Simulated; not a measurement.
The gradient vanishes at this geometry of [Li(OH)]+ (point group C∞v).

```xyz
3

Li    -1.0250    -0.8747    -0.8509
O      0.1935     0.1696     0.1610
H      0.8314     0.7051     0.6899
```
Charge +1, spin multiplicity 2.

Task: Minimum or saddle, according to frozen-core MP2/6-31G, unrestricted?

Result: Minimum. Vibrational wavenumbers (cm⁻¹): 252, 252, 519, 3631. At this point <S²> of the reference = 0.75. Frozen core orbitals: 1, fewer than the noble-gas cores hold.
